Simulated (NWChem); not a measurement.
|  | SMILES | formula | geometry optimised at |
|---|---|---|---|
| A | C#C[SiH2]C(F)F | C3H4F2Si | B3LYP/6-31G* (spherical d) |
| B | [SH][Al]([SH])[OH] | AlH3S2O | PBE0/def2-SVP |
| C | C#C/C=C/C#C | C6H4 | PBE-D3(BJ)/def2-SVP |
| D | F[Si](S)(S)S | SiH3S3F | PBE0/def2-SVP |

Q: Rank by dipole moment, lowest first, as NWChem gives it at TPSS/cc-pVTZ. Flexible species stand in one conformer each, which need not be the lowest.

A: C (0.00 D), D (0.54 D), B (1.04 D), A (2.13 D)
